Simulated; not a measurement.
Values are calculated unless marked as measured or tabulated.
Question: All-electron atom: Bk III in [Rn] 5f9 (the NIST ground configuration). Code: a radial shooting solver on a logarithmic mesh with Libxc functionals. Model: non-relativistic Kohn-Sham, LDA (Slater exchange, Perdew-Wang correlation), spin-unpolarised, spherical densities, point nucleus; relativity is left out, which matters for an element this heavy. Some entries of the table are withheld. Estimate them.

orbital  occ.  eigenvalue (eV)  <1/r> (bohr^-1)  <r^2> (bohr^2)
1s          2        -112080.4              (1)       0.0003246
2s          2        -19659.48            22.91        0.004964
2p          6        -19060.32              (2)        0.003638
3s          2        -5046.600            9.064         0.02967
3p          6        -4749.028            9.035         0.02698
3d         10        -4191.233            8.994         0.02030
4s          2        -1313.138            4.147          0.1310
4p          6        -1173.098            4.075          0.1307
4d         10        -910.7389            3.935          0.1279
4f         14        -544.7624            3.718          0.1164
5s          2        -293.9289            1.962             (3)
5p          6        -237.7848            1.873             (4)
5d         10        -138.5595            1.673          0.7107
6s          2         -50.0437           0.8159           2.785
6p          6         -34.7987           0.7173           3.568
5f          9         -24.0049            1.188           1.514

Answer: 
(1) 1s <1/r> (bohr^-1): 96.40
(2) 2p <1/r> (bohr^-1): 22.97
(3) 5s <r^2> (bohr^2): 0.5379
(4) 5p <r^2> (bohr^2): 0.5818

The calculation behind this needed 0.16 s of wall time on one thread (processor not recorded).
